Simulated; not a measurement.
Species: Lv0.8+. Configuration: [He] 2s1.2 2p6 3s2 3p6 3d10 4s2 4p6 4d10 4f14 5s2 5p6 5d10 5f14 6s2 6p6 6d10 7s2 7p4 (fractional occupations, a model configuration).

Method: Dirac Kohn-Sham, PBE, spin-unpolarised, spherical densities, point nucleus; open shells are shared between the two j in proportion to 2j + 1; computed with a radial shooting solver on a logarithmic mesh with Libxc functionals.

Energy parts (hartree):
total: -51208.9886
kinetic: 78604.6268
electron-nucleus: -147074.5524
Hartree: 18004.1616
exchange-correlation: -743.2247

Orbitals (lengths in bohr, moments of r in powers of bohr; <r^-3> diverges for s and p1/2; r(max) is where P^2 peaks):
orbital,occ.,eigenvalue (hartree),r(max),<r^-3>,<r^2>,<1/r>,small-component weight
1s1/2,2,-7873.245,0.004628,-,0.0001203,215.9,2.31e-01
2s1/2,1.2,-1640.284,0.03177,-,0.001696,58.72,5.78e-02
2p1/2,2,-1590.799,0.02016,-,0.001080,58.10,5.79e-02
2p3/2,4,-1092.811,0.03305,85780,0.002226,30.09,4.21e-02
3s1/2,2,-445.0990,0.09229,-,0.01134,20.11,2.04e-02
3p1/2,2,-423.4815,0.08379,-,0.009886,19.86,2.03e-02
3p3/2,4,-301.3198,0.1086,23890,0.01585,12.36,1.56e-02
3d3/2,4,-272.3020,0.08156,4381,0.01149,12.28,1.55e-02
3d5/2,6,-252.4687,0.08744,2809,0.01297,11.29,1.46e-02
4s1/2,2,-130.4449,0.2048,-,0.05099,8.417,8.02e-03
4p1/2,2,-120.1589,0.1995,-,0.04942,8.249,7.90e-03
4p3/2,4,-84.80613,0.2444,7156,0.07303,5.716,6.08e-03
4d3/2,4,-70.31147,0.2299,1293,0.06852,5.557,5.86e-03
4d5/2,6,-64.85214,0.2410,796.4,0.07503,5.202,5.50e-03
4f5/2,6,-45.58963,0.1956,220.8,0.06317,5.000,5.15e-03
4f7/2,8,-43.94608,0.2003,198.1,0.06600,4.867,5.00e-03
5s1/2,2,-35.76564,0.4060,-,0.1942,3.869,3.12e-03
5p1/2,2,-31.15801,0.4093,-,0.2008,3.734,2.99e-03
5p3/2,4,-20.71740,0.4920,2109,0.2916,2.758,2.24e-03
5d3/2,4,-14.43657,0.5040,349.8,0.3214,2.566,2.00e-03
5d5/2,6,-12.99736,0.5262,210.9,0.3515,2.419,1.86e-03
6s1/2,2,-7.60832,0.7896,-,0.7639,1.753,1.00e-03
6p1/2,2,-5.86745,0.8240,-,0.8565,1.633,8.96e-04
5f5/2,6,-5.39541,0.5532,46.05,0.4470,2.085,1.44e-03
5f7/2,8,-5.06326,0.5647,40.66,0.4679,2.030,1.38e-03
6p3/2,4,-3.44099,1.009,462.4,1.323,1.220,5.97e-04
6d3/2,4,-1.45850,1.155,56.18,1.962,0.9926,4.06e-04
6d5/2,6,-1.23478,1.219,32.13,2.230,0.9252,3.58e-04
7s1/2,2,-1.09437,1.692,-,3.965,0.7006,2.05e-04
7p1/2,1.33333,-0.66222,1.906,-,5.440,0.5922,1.47e-04
7p3/2,2.66667,-0.36857,2.529,48.62,9.999,0.4217,7.56e-05

The highest occupied level is 7p3/2 at -10.029 eV. Summed over all electrons, <r^2> = 85.75 bohr^2, which gives a Langevin (diamagnetic) susceptibility term of -67.9 x 10^-6 cm^3/mol. The density falls to 0.001 e/bohr^3 at r = 4.62 bohr.

Time and hardware: the calculation behind this took 0.21 s (wall time) on one thread (processor not recorded).
